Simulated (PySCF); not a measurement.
Two species compared at the same levels of theory.

First species: C₆H₉P.
Cartesian coordinates in Å at the GFN2-xTB level; atoms count from 1:
```
atom  x, y, z in Å
C1    -1.5763    2.7404    0.1238
C2    -1.1364    1.6660   -0.1910
P3    -0.5523    0.1497   -0.8874
C4    -1.7057   -0.9791    0.0430
C5     0.9499   -0.1163    0.1485
C6     1.4020    0.7698    1.0226
C7     1.6627   -1.3980   -0.1595
H8    -1.9491    3.6665    0.4540
H9    -2.7231   -0.7841   -0.2919
H10   -1.4600   -2.0159   -0.1804
H11   -1.6374   -0.8086    1.1164
H12    2.3082    0.5975    1.5835
H13    0.8896    1.6979    1.2123
H14    2.5703   -1.4912    0.4336
H15    1.0229   -2.2567    0.0454
H16    1.9272   -1.4290   -1.2170
```

Second species: C₆H₁₂P (charge +1).
SMILES with atom numbers: `[CH2:1]=[CH:2][P+:3]1([CH3:4])[CH2:5][CH2:6][CH2:7]1` (hydrogens: H8, H9 on C1; H10 on C2; H11, H12, H13 on C4; H14, H15 on C5; H16, H17 on C6; H18, H19 on C7)

Levels: B3LYP/def2-SVPD for HOMO energy, LUMO energy, HOMO–LUMO gap, static isotropic polarisability and electronic spatial extent ⟨r²⟩ about the centre of nuclear charge; TDDFT B3LYP/def2-SVPD for lowest singlet excitation; TDA B3LYP/def2-SVPD for lowest triplet excitation (Tamm–Dancoff); GFN2-xTB for rotational constant A and rotational constant C. Geometries: GFN2-xTB. Each structure is a single optimised conformer of the isolated species, non-relativistic unless stated. Electronic properties by PySCF.

The conformers computed, where there is a choice (atom-mapped SMILES and torsion angles):
- `[CH:1]#[C:2][P:3]([CH3:4])[C:5](=[CH2:6])[CH3:7]`: C2–P3–C5–C6 -7°
- `[CH2:1]=[CH:2][P+:3]1([CH3:4])[CH2:5][CH2:6][CH2:7]1`: C1–C2–P3–C4 1°

| property | column X | column Y |
| --- | --- | --- |
| HOMO energy | -6.49 eV | -12.61 eV |
| LUMO energy | -0.39 eV | -5.72 eV |
| HOMO–LUMO gap | 6.10 eV | 6.89 eV |
| lowest singlet excitation | 5.18 eV | 6.71 eV |
| lowest triplet excitation (Tamm–Dancoff) | 4.21 eV | 4.31 eV |
| static isotropic polarisability | 97.5 au | 86.8 au |
| electronic spatial extent ⟨r²⟩ about the centre of nuclear charge | 991 bohr² | 969 bohr² |
| rotational constant A | 3.214 GHz | 3.443 GHz |
| rotational constant C | 1.302 GHz | 1.419 GHz |

Question: Which column belongs to which species?

Answer: Column X is the first species and column Y the second. The first has 16 atoms and 60 electrons, the second 19 and 62; their charges are 0 and +1, their HOMO energies -6.49 eV and -12.61 eV.

Question: How does each property change from the first species to the second?

Answer: HOMO energy -6.12 eV; LUMO energy -5.33 eV; HOMO–LUMO gap +0.79 eV; lowest singlet excitation +1.53 eV; lowest triplet excitation (Tamm–Dancoff) +0.10 eV; static isotropic polarisability -10.7 au; electronic spatial extent ⟨r²⟩ about the centre of nuclear charge -22 bohr²; rotational constant A +0.229 GHz; rotational constant C +0.117 GHz.

On the first: The vertical singlet–triplet gap S1 − T1 is 0.97 eV (TDDFT singlet less Tamm–Dancoff triplet; S1: HOMO→LUMO, weight 0.76; T1: HOMO→LUMO, weight 0.53). In wavenumbers S1 is 41800 cm⁻¹ (1 eV = 8065.54 cm⁻¹).

On the second: S1 lies 0.18 eV below the HOMO–LUMO gap; its leading configuration is HOMO−1→LUMO, weight 0.95. In wavenumbers S1 is 54100 cm⁻¹ (1 eV = 8065.54 cm⁻¹).

Of two timed runs behind this (TDDFT B3LYP/def2-SVPD; inputs of 16 to 19 atoms), the shorter needed 83 s of wall time and the longer 93 s, on one thread of Arm Neoverse N1 (where recorded). Some hosts were shared with other jobs.
